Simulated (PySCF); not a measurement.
# Structure elucidation problem

The spectra below were simulated for a compound C6H11OPSi.

¹H NMR (400 MHz, computed): δ 6.88 (m, 2H), 6.63 (m, 2H), 4.12 (m, 3H), 3.05 (m, 1H), 2.55 (m, 1H), 0.95 (m, 2H).

¹³C{¹H} NMR (computed): δ 147.4 (CH, 2C), 139.2 (CH, 2C), 33.4 (CH2), 16.7 (CH2).

- geometry: GFN2-xTB
- σ from GIAO-PBE0/pcSseg-1
- code: PySCF
- averaged over atoms made equivalent by symmetry, fast rotation or ring inversion, no solvent model, non-relativistic Hamiltonian, a single conformation

Scale: ¹H (31.72 ppm) and ¹³C (186.93 ppm) vs TMS (reference shieldings calculated alike).

Task: Choose the structure that fits.
A. COc1c([SiH3])ccp1C
B. C[Si](C)(C)c1cocp1
C. C[Si](C)(C)c1occp1
D. O=P1(C[SiH3])C=CCC=C1

Result: D. 

1. 4 carbon signals for 6 carbons: some carbons are equivalent by symmetry or fast rotation.
2. Carbon types of the structure: 4 × CH, 2 × CH2, leaving 3 H on heteroatoms.
3. δC 147.4, 139.2: alkene CH; as expected for a trigonal carbon in a double bond.
4. δC 33.4: allylic sp3 CH2; saturated and bonded to C and H only.
5. δH 6.88, 6.63: hydrogen on an alkene CH; olefinic region.
6. δH 4.12: hydrogen on a silicon bonded to C.
7. δH 3.05, 2.55: hydrogen on an allylic sp3 CH2; allylic position.

The others: C[Si](C)(C)c1cocp1 would give 3 signals for carbon-bound and other non-exchanging H, not 6; C[Si](C)(C)c1occp1 would give 3 signals for carbon-bound and other non-exchanging H, not 6; COc1c([SiH3])ccp1C would give 6 carbon signals, not 4.

Splittings by ³¹P in the carbon and heteronuclear signals aren't shown, as no couplings were computed. Shifts are as computed. Against solution values, carbons near 30 ppm lie about +3 ppm off and those near 130 ppm about +5 ppm. Of 1211 compounds with measured shifts, 218 miss one by over three times the rms of a fit or turn the order of signals round; such compounds aren't used in these exercises. Multiplicities follow the n + 1 count of equivalent neighbours, as no J values were calculated; m marks all less simple cases, F and P coupling included.

Timing: 4 timed runs behind this (PBE0/pcSseg-1 NMR shielding; inputs of 20 atoms) took 44 s to 2.2 min of wall time each, on one thread of various Arm Neoverse and Intel Xeon processors (where recorded). Some hosts were shared, so the times are rough.
